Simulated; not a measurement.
Results of a calculation; reference values are marked as such.
The neodymium ion Nd2+, configuration [Xe] 4f3.75 5d0.25 (fractional occupations, a model configuration). Code: a radial shooting solver on a logarithmic mesh with Libxc functionals. Model: scalar-relativistic Kohn-Sham, r2SCAN, spin-polarised, spherical densities, finite nucleus; open shells are filled with parallel spins first (spin-orbit coupling, left out, can overturn this in heavy ions); meta-GGA in the generalised Kohn-Sham scheme; Fermi nuclear charge, rms radius 4.9123 fm.

Unscreened Slater integrals over Kohn-Sham orbitals (hartree). They are taken over the spin-up orbitals.

| integral | value |
|---|---|
| F0(5d,5d) | 0.36084 |
| F2(5d,5d) | 0.18736 |
| F4(5d,5d) | 0.12345 |
| F0(5d,4f) | 0.45579 |
| F2(5d,4f) | 0.12656 |
| F4(5d,4f) | 0.065096 |
| G1(5d,4f) | 0.073564 |
| G3(5d,4f) | 0.055617 |
| G5(5d,4f) | 0.041455 |
| F0(5d,5p) | 0.42048 |
| F2(5d,5p) | 0.20048 |
| G1(5d,5p) | 0.23182 |
| G3(5d,5p) | 0.14308 |
| F0(5d,5s) | 0.43556 |
| G2(5d,5s) | 0.14514 |
| F0(4f,4f) | 0.90382 |
| F2(4f,4f) | 0.41624 |
| F4(4f,4f) | 0.25858 |
| F6(4f,4f) | 0.18531 |
| F0(4f,5p) | 0.62250 |
| F2(4f,5p) | 0.23087 |
| G2(4f,5p) | 0.13606 |
| G4(4f,5p) | 0.10203 |
| F0(4f,5s) | 0.69257 |
| G3(4f,5s) | 0.14996 |
| F0(5p,5p) | 0.53242 |
| F2(5p,5p) | 0.28759 |
| F0(5p,5s) | 0.56809 |
| G1(5p,5s) | 0.38110 |
| F0(5s,5s) | 0.61436 |

Derived for the open shells (J is the average intra-shell exchange parameter used in DFT+U). 4f: F4/F2 = 0.621, F6/F2 = 0.445, J = (286 F2 + 195 F4 + 250 F6)/6435 = 0.03353 hartree. 5d: Racah B = F2/49 - 5 F4/441 = 0.002424 hartree, C = 35 F4/441 = 0.009798 hartree, C/B = 4.04, F4/F2 = 0.659, J = (F2 + F4)/14 = 0.02220 hartree.

The run behind this needed 0.3 s of wall time on one thread of Arm Neoverse N1. The host was shared with other jobs.
